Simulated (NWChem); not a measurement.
System: BH5O; SMILES of its parts B.O

Input file for NWChem:

```
start job
memory heap 200 mb stack 900 mb global 1100 mb
geometry units angstroms noautoz
  B     -0.014980     0.941345     0.000000
  H     -0.600393     1.226218    -1.028256
  H      1.181736     1.196459     0.000000
  H     -0.600393     1.226218     1.028256
  O     -0.072393    -0.731149     0.000000
  H      0.410377    -1.051118    -0.773939
  H      0.410377    -1.051118     0.773939
end
basis spherical
  B library def2-tzvp
  H library def2-tzvp
  O library def2-tzvp
end
dft
  xc n12
  iterations 150
  mulliken
end
task dft energy
```

Excerpt of the output:

```
             Northwest Computational Chemistry Package (NWChem) 7.3.0
             --------------------------------------------------------

 CS  symmetry detected

                             Geometry "geometry" -> ""
                             -------------------------

 Output coordinates in angstroms (scale by  1.889725989 to convert to a.u.)

  No.       Tag          Charge          X              Y              Z
 ---- ---------------- ---------- -------------- -------------- --------------
    1 B                    5.0000    -0.01363110    -0.91908122     0.00000000
    2 H                    1.0000    -0.59605150    -1.21002364    -1.02825600
    3 H                    1.0000     1.18567192    -1.16174272     0.00000000
    4 H                    1.0000    -0.59605150    -1.21002364     1.02825600
    5 O                    8.0000    -0.08842497     0.75272568     0.00000000
    6 H                    1.0000     0.39099318     1.07769533    -0.77393900
    7 H                    1.0000     0.39099318     1.07769533     0.77393900

 Effective nuclear repulsion energy (a.u.)      38.2152610828

      Symmetry information
      --------------------

 Group name             Cs
 Group number              2
 Group order               2
 No. of unique centers     5

                                 NWChem DFT Module
                                 -----------------

 Summary of "ao basis" -> "ao basis" (spherical)
 ------------------------------------------------------------------------------
       Tag                 Description            Shells   Functions and Types
 ---------------- ------------------------------  ------  ---------------------
 B                         def2-tzvp                11       31   5s3p2d1f
 H                         def2-tzvp                 4        6   3s1p
 O                         def2-tzvp                11       31   5s3p2d1f

      Symmetry analysis of basis
      --------------------------

        a'         59
        a"         33

            General Information
            -------------------
          SCF calculation type: DFT
          Wavefunction type:  closed shell.
          No. of atoms     :     7
          No. of electrons :    18
           Alpha electrons :     9
            Beta electrons :     9
          Charge           :     0
          Spin multiplicity:     1
          Use of symmetry is: on ; symmetry adaption is: on
          Maximum number of iterations: 150
          AO basis - number of functions:    92
                     number of shells:    42
          Convergence on energy requested:  1.00D-06
          Convergence on density requested:  1.00D-05
          Convergence on gradient requested:  5.00D-04

              XC Information
              --------------
                          N12 Method XC Functional
                           N12 Exchange Functional  1.000
                         N12 Correlation Potential  1.000

             Grid Information
             ----------------
          Grid used for XC integration:  medium
          Radial quadrature: Mura-Knowles
          Angular quadrature: Lebedev.
          Tag              B.-S. Rad. Rad. Pts. Rad. Cut. Ang. Pts.
          ---              ---------- --------- --------- ---------
          B                   0.85       49           8.0       434
          H                   0.35       45          10.0       434
          O                   0.60       49           8.0       434
          Grid pruning is: on
          Number of quadrature shells:   233
          Spatial weights used:  Erf1

      Superposition of Atomic Density Guess
      -------------------------------------

 Sum of atomic energies:        -101.81806610

      Non-variational initial energy
      ------------------------------

 Total energy =    -102.603763
 1-e energy   =    -213.000554
 2-e energy   =      72.181530
 HOMO         =      -0.377432
 LUMO         =       0.025433

      Symmetry analysis of molecular orbitals - initial
      -------------------------------------------------

  Numbering of irreducible representations:

     1 a'          2 a"

  Orbital symmetries:

     1 a'          2 a'          3 a'          4 a'          5 a"
     6 a'          7 a'          8 a"          9 a'         10 a'
    11 a'         12 a"         13 a'         14 a'         15 a"
    16 a'         17 a"         18 a'         19 a'

     ---------------------------------------------
      Total Density - Mulliken Population Analysis
     ---------------------------------------------

    Atom       Charge   Shell Charges
 -----------   ------   -------------------------------------------------------
    1 B    5     5.25   0.92  1.06  0.56  0.59  0.07  0.87  0.92  0.17  0.03  0.05  0.01
    2 H    1     1.05   0.25  0.54  0.25  0.01
    3 H    1     1.05   0.25  0.54  0.25  0.01
    4 H    1     1.05   0.25  0.54  0.25  0.01
    5 O    8     8.55   0.79  1.18  0.58  0.92  0.21  1.93  2.13  0.80  0.00  0.01  0.00
    6 H    1     0.53   0.19  0.24  0.05  0.04
    7 H    1     0.53   0.19  0.24  0.05  0.04

   convergence    iter        energy       DeltaE   RMS-Dens  Diis-err
 ---------------- ----- ----------------- --------- --------- ---------
 d= 0,ls=0.0,diis     1   -103.0160724806 -1.41D+02  5.28D-03  8.09D-01
 d= 0,ls=0.0,diis     2   -103.0532367806 -3.72D-02  2.17D-03  3.93D-02
 d= 0,ls=0.0,diis     3   -103.0565846320 -3.35D-03  7.90D-04  9.99D-03
 d= 0,ls=0.0,diis     4   -103.0577903634 -1.21D-03  1.65D-04  4.19D-04
 d= 0,ls=0.0,diis     5   -103.0578605708 -7.02D-05  2.36D-05  9.83D-06
  Resetting Diis
 d= 0,ls=0.0,diis     6   -103.0578619851 -1.41D-06  4.84D-06  2.86D-07
 d= 0,ls=0.0,diis     7   -103.0578620321 -4.70D-08  1.93D-06  2.88D-08

         Total DFT energy =     -103.057862032084
      One electron energy =     -215.086023878384
           Coulomb energy =       88.294949194623
    Exchange-Corr. energy =      -14.482048431103
 Nuclear repulsion energy =       38.215261082780

 Numeric. integr. density =       18.000002145739

                  Occupations of the irreducible representations
                  ----------------------------------------------

                     irrep           alpha         beta
                     --------     --------     --------
                     a'                7.0          7.0
                     a"                2.0          2.0

                       DFT Final Molecular Orbital Analysis
                       ------------------------------------

 Vector    7  Occ=2.000000D+00  E=-3.411684D-01  Symmetry=a'
              MO Center= -1.2D-01, -5.3D-01,  1.3D-15, r^2= 2.2D+00
   Bfn.  Coefficient  Atom+Function         Bfn.  Coefficient  Atom+Function
  ----- ------------  ---------------      ----- ------------  ---------------
    56      0.285288  5 O  py                 4      0.229128  1 B  s
    59      0.228501  5 O  py                 3      0.192459  1 B  s
    62      0.179653  5 O  py                 7     -0.151851  1 B  py
    55     -0.141319  5 O  px                33      0.123822  2 H  s
    45      0.123822  4 H  s                 58     -0.115302  5 O  px

 Vector    8  Occ=2.000000D+00  E=-2.478200D-01  Symmetry=a"
              MO Center= -3.4D-01, -1.1D+00,  1.5D-15, r^2= 1.7D+00
   Bfn.  Coefficient  Atom+Function         Bfn.  Coefficient  Atom+Function
  ----- ------------  ---------------      ----- ------------  ---------------
     8      0.303339  1 B  pz                33     -0.223681  2 H  s
    45      0.223681  4 H  s                 11      0.199149  1 B  pz
    32     -0.149312  2 H  s                 44      0.149312  4 H  s
    34     -0.135637  2 H  s                 46      0.135637  4 H  s
    14      0.102752  1 B  pz                57     -0.053665  5 O  pz

 Vector    9  Occ=2.000000D+00  E=-2.405787D-01  Symmetry=a'
              MO Center=  3.3D-01, -9.7D-01,  4.8D-15, r^2= 1.9D+00
   Bfn.  Coefficient  Atom+Function         Bfn.  Coefficient  Atom+Function
  ----- ------------  ---------------      ----- ------------  ---------------
     6      0.291726  1 B  px                39      0.246798  3 H  s
     9      0.201359  1 B  px                40      0.181743  3 H  s
    38      0.171885  3 H  s                 55     -0.133979  5 O  px
    33     -0.119810  2 H  s                 45     -0.119810  4 H  s
    34     -0.105432  2 H  s                 46     -0.105432  4 H  s

 Vector   10  Occ=0.000000D+00  E=-4.888942D-02  Symmetry=a'
              MO Center=  5.2D-01,  1.0D+00, -4.9D-15, r^2= 3.6D+00
   Bfn.  Coefficient  Atom+Function         Bfn.  Coefficient  Atom+Function
  ----- ------------  ---------------      ----- ------------  ---------------
    54      1.084497  5 O  s                 83     -0.764965  6 H  s
    89     -0.764965  7 H  s                  4      0.234390  1 B  s
    52      0.205255  5 O  s                 61      0.200005  5 O  px
     5     -0.161667  1 B  s                 13     -0.153628  1 B  py
    55      0.137214  5 O  px                82     -0.136717  6 H  s

 Vector   11  Occ=0.000000D+00  E= 1.814764D-02  Symmetry=a"
              MO Center=  5.8D-01,  1.0D+00,  3.7D-14, r^2= 4.1D+00
   Bfn.  Coefficient  Atom+Function         Bfn.  Coefficient  Atom+Function
  ----- ------------  ---------------      ----- ------------  ---------------
    83      1.291668  6 H  s                 89     -1.291668  7 H  s
    63      0.655184  5 O  pz                14     -0.475714  1 B  pz
    34     -0.348524  2 H  s                 46      0.348524  4 H  s
    57      0.270464  5 O  pz                82      0.166882  6 H  s
    88     -0.166882  7 H  s                 60      0.162503  5 O  pz

[...]
```

Level: N12/def2-TZVP. All runs use the structure optimised with PBE0/def2-SVP.
